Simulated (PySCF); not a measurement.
NICS in isomers of [C8H13P2]-.

NICS is the negative of the GIAO shielding at a point without a nucleus: at the ring centre (0) and 1 Å above and below it (1); zz is the component along the ring normal. Level: GIAO PBE0/pcSseg-1 (PySCF, non-relativistic, gas phase) on the GFN2-xTB geometries, one conformer each. Atom numbers follow the mapped SMILES.

Task: Order these rings by mean NICS(1)zz, lowest (most negative) first (ppm).
A. ring C2–P3–C4–P8–C9 in `[CH3:1][c:2]1[p:3][c:4]([CH:5]([CH3:6])[CH3:7])[p-:8][c:9]1[CH3:10]` (charge -1)
B. ring C2–P3–C4–C6–P10 in `[CH3:1][c:2]1[p:3][c:4]([CH3:5])[c:6]([CH:7]([CH3:8])[CH3:9])[p-:10]1` (charge -1)
C. ring C3–P4–C5–P6–C7 in `[CH3:1][CH2:2][c:3]1[p-:4][cH:5][p:6][c:7]1[CH:8]([CH3:9])[CH3:10]` (charge -1)

Result: C (-25.7), A (-23.4), B (-22.1).

| SMILES | ring | NICS(0) | NICS(1) | NICS(1)zz | HOMA | rms pucker (Å) | ring atoms with four or more neighbours |
| --- | --- | --- | --- | --- | --- | --- | --- |
| CCc1[p-]cpc1C(C)C | 5-membered ring with 2 P; formal bonds all aromatic | -10.2 | -10.4 | -25.7 | 0.76 | 0.00 | 0 |
| Cc1pc(C(C)C)[p-]c1C | 5-membered ring with 2 P; formal bonds all aromatic | -9.1 | -9.8 | -23.4 | 0.75 | 0.00 | 0 |
| Cc1pc(C)c(C(C)C)[p-]1 | 5-membered ring with 2 P; formal bonds all aromatic | -8.7 | -9.4 | -22.1 | 0.73 | 0.00 | 0 |

NICS(0) gives the same order. The isotropic NICS(1) gives the same order. HOMA uses Krygowski's 1993 parameters. NICS(1) and NICS(1)zz are means over the two faces.

Cost: 3 timed runs behind this (PBE0/pcSseg-1 NMR shielding; inputs of 23 atoms) needed 75 s to 4 min of wall time each, on one thread of Intel Xeon Platinum 8488C (where recorded). Some hosts were shared, so the times are rough.
